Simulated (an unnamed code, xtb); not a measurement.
One start, two levels: W(O)2(OH), ligands placed rigidly round W1: trigonal pyramidal.

```xyz
5

W     -0.1519     0.8052     0.5323
O     -0.5053     1.2743    -1.0576
O     -1.5741    -0.0978     0.7244
O      0.8498    -0.6103     0.0433
H      1.3815    -1.3713    -0.2422
```
Charge 0, spin multiplicity 2.

With GFN2-xTB in xtb the first stationary point (minimum) lies 46.3 kcal/mol below the start; the intended bonds are there, in a shape that is trigonal planar; point group C2v.

What does PBE0/def2-TZVP with def2 ECPs, unrestricted in the unnamed code give from the same start?

The same connectivity: the first stationary point (first-order saddle, 252i cm⁻¹; Cs, pyramidal, angles summing to 348°, probably held by the symmetry of the start) lies 40.1 kcal/mol below the start; after following the imaginary mode down by a further 0.65 kcal/mol, the intended bonds are there, in a shape that is pyramidal, angles summing to 350°; point group C1.
Bond lengths (Å): W1–O2 1.705, W1–O3 1.706, W1–O4 1.881, O4–H5 0.959; angles (°): O2–W1–O3 111.7, O2–W1–O4 120.8, O3–W1–O4 117.3, W1–O4–H5 132.8. Spin–orbit coupling is left out, which matters for heavy atoms. The multiplicity was held at 2; other spin states were not compared, and one may lie lower.
GFN2-xTB: This xTB method has no spin polarisation; the multiplicity only sets the occupations.
PBE0: <S²> = 0.76. Bonds are judged by distance (1.2 times the sum of covalent radii, 1.32 for bridging hydrogen, 1.5 where pieces are held stiffly; atoms across a flat four-ring of two O, N, S or halogen bridges, and doubly bridged s-block atoms, are not joined).
